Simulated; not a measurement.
Hs, 108 electrons, occupied as [Rn] 5f14 6d6 7s2. Method: Dirac Kohn-Sham, LDA (Slater exchange, Perdew-Wang correlation), spin-unpolarised, spherical densities, point nucleus; open shells are shared between the two j in proportion to 2j + 1; computed with a radial shooting solver on a logarithmic mesh with Libxc functionals.

Radial electron density D(r) = 4 pi r^2 rho(r):

```
   r/bohr * D(r) (the largest magnitude, 219, reaches the edge; | marks zero)
 0.002233 |                              *
 0.003051 |                                      *
 0.004168 |                                            *
 0.005695 |                                               *
 0.007842 |                                             *
  0.01071 |                                         *
  0.01464 |                                       *
     0.02 |                                            *
  0.02732 |                                                    *
  0.03732 |                                                    *
  0.05139 |                                             *
  0.07021 |                                               *
  0.09592 |                                                      *
    0.131 |                                          *
    0.179 |                                     *
   0.2446 |                                        *
   0.3368 |                       *
   0.4601 |                *
   0.6286 |              *
   0.8588 |        *
    1.173 |    *
    1.616 | *
    2.207 |*
    3.016 *
     4.12 *
    5.628 *
    7.689 *
```

D(r) has 5 maxima, at r = 0.00612, 0.0326, 0.0936, 0.224, 0.515 bohr, and minima at 0.0142, 0.0575, 0.163, 0.449 bohr, inside which lie 2.20, 10.62, 30.31, 63.83 electrons.

Timing: the run behind this took 2.4 s of wall time on one thread (processor not recorded).
